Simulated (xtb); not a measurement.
xtb input:

```bash
xtb mol.xyz --gfn 2 --sp --chrg -1 --uhf 0
```
mol.xyz:
```
7

C      1.04026750    -0.37593961    -0.01423724
N     -0.11684659     0.48974460     0.19151581
C     -1.24598269    -0.02303043    -0.18381086
H      1.77800493     0.11733555    -0.66719488
H      1.55320242    -0.56566915     0.94223077
H      0.76036857    -1.34627438    -0.46512181
H     -2.03935871     0.76021600     0.03776388
```

Question: Predict the final energy.

Answer: -9.28438 Eh (GFN2-xTB).
